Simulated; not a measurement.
Reactions of BClGaH3S (`B[S][GaH][Cl]`).

Program: an electronic-structure code. Geometries: PBE0-D4/def2-TZVP. ΔE: electronic, gas phase. CCSD(T)/CBS adds triple-zeta CCSD(T) − MP2 to the extrapolated MP2 energy (def2 sets, frozen cores). This one scheme is used for every species. DFT in def2-TZVPP. For Ga outer-core shells are correlated without core-valence functions, which leaves a few kJ/mol of doubt a bond. Scalar relativity is left out up to krypton. Each species was taken in one conformer, which may not be the lowest.

| reaction | CCSD(T)/CBS(def2) (kJ/mol) |
| --- | --- |
| `B[S][GaH][Cl]` + H₂S → `[SH][GaH][Cl]` + `BS` | -12 |
| `B[S][GaH][Cl]` + `CC(C)[O][AlH2]` → `CC(C)[O][GaH][Cl]` + `B[S][AlH2]` | ? |
| `B[S][GaH][Cl]` + `B1C=C1` → `BC1=CB1` + `[SH][GaH][Cl]` | 32 |
| `B[S][GaH][Cl]` + `BO` → `[OH][GaH][Cl]` + `BSB` | 91 |

(1) Fill in the missing values. (Estimate.)

Largest T1 diagnostic: 0.015, for `BS`.

## Answers

(1) The calculation gave: `B[S][GaH][Cl]` + `CC(C)[O][AlH2]` → `CC(C)[O][GaH][Cl]` + `B[S][AlH2]`: +49.8 kJ/mol.

Wall times of runs on species here: PBE0-D4/def2-TZVP vibrational analysis (11 runs), 2.9 s to 4.1 min each. They ran on 2 to 4 threads of various AMD EPYC and Arm Neoverse processors (where recorded). Some shared hosts; development build.
